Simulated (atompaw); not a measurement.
# Plane-wave convergence, PAW (atompaw) potential for Pt (Z = 78)

* Element: platinum (Pt)
* Generator: atompaw 4.2.0.5
* Type: PAW
* Functional: LDA (PW92)
* Relativity: scalar-relativistic
* Frozen core: [Xe] 4f14
* Valence charge: 10
* Reference configuration: 5d9 6s0.5 6p0.5
* Partial waves: 6s (bound): rc 2.00 bohr; 6s channel at -0.1 Ry: rc 2.00 bohr; 6p (bound): rc 3.00 bohr; 6p channel at 2.15 Ry: rc 3.00 bohr; 5d (bound): rc 1.50 bohr; 5d channel at 3.9 Ry: rc 3.00 bohr
* Local potential: bessel scheme, radius 2.35 bohr
* Core correction: smooth core density matched at 2.45 bohr
* Augmentation charge: gaussian compensation charge, radius 2.70 bohr; PAW radius 3.00 bohr; waves and projectors: custom polynom vanderbiltortho

The pseudo-atom Hamiltonian at the reference potential is diagonalised in spherical Bessel functions j_l(qr) that vanish at 20 bohr, with q² up to the cutoff. All-electron valence levels (Ry): 6s -0.4961, 6p -0.1154, 5d -0.5439.

Q: How do the lowest levels (Ry) of each channel move with the cutoff, and are there ghosts?

A:

```json
{"cutoff (Ry)": "8", "s #1": "-2.6037", "s #2": "-0.4588", "p #1": "-0.1154", "p #2": "0.0294", "d #1": "0.0386", "f #1": "0.0927", "f #2": "0.2153", "Σ f·Δε (mRy)": "5260.6"}
{"cutoff (Ry)": "15", "s #1": "-3.6392", "s #2": "-0.4956", "p #1": "-0.1154", "p #2": "0.0294", "d #1": "-0.0140", "f #1": "0.0927", "f #2": "0.2153", "Σ f·Δε (mRy)": "4769.1"}
{"cutoff (Ry)": "25", "s #1": "-3.6767", "s #2": "-0.4960", "p #1": "-0.1154", "p #2": "0.0294", "d #1": "-0.5001", "f #1": "0.0927", "f #2": "0.2153", "Σ f·Δε (mRy)": "394.3"}
{"cutoff (Ry)": "45", "s #1": "-3.6782", "s #2": "-0.4961", "p #1": "-0.1154", "p #2": "0.0294", "d #1": "-0.5431", "f #1": "0.0927", "f #2": "0.2153", "Σ f·Δε (mRy)": "6.8"}
{"cutoff (Ry)": "60", "s #1": "-3.6782", "s #2": "-0.4961", "p #1": "-0.1154", "p #2": "0.0294", "d #1": "-0.5436", "f #1": "0.0927", "f #2": "0.2153", "Σ f·Δε (mRy)": "2.3"}
{"cutoff (Ry)": "90", "s #1": "-3.6783", "s #2": "-0.4961", "p #1": "-0.1154", "p #2": "0.0294", "d #1": "-0.5438", "f #1": "0.0927", "f #2": "0.2153", "Σ f·Δε (mRy)": "0.3"}
{"cutoff (Ry)": "400", "s #1": "-3.6783", "s #2": "-0.4961", "p #1": "-0.1154", "p #2": "0.0294", "d #1": "-0.5439", "f #1": "0.0927", "f #2": "0.2153", "Σ f·Δε (mRy)": "0.0"}
```

Result: ghost state, extra bound levels that the all-electron valence spectrum of the same l lacks: s at -50.0 eV (a true bound ghost makes a file unfit for plane-wave use); 10 mRy is reached at 40 Ry and 1 mRy at 70 Ry.

Time and hardware: the atompaw run behind this took 24 s of wall time on one thread (processor not recorded).
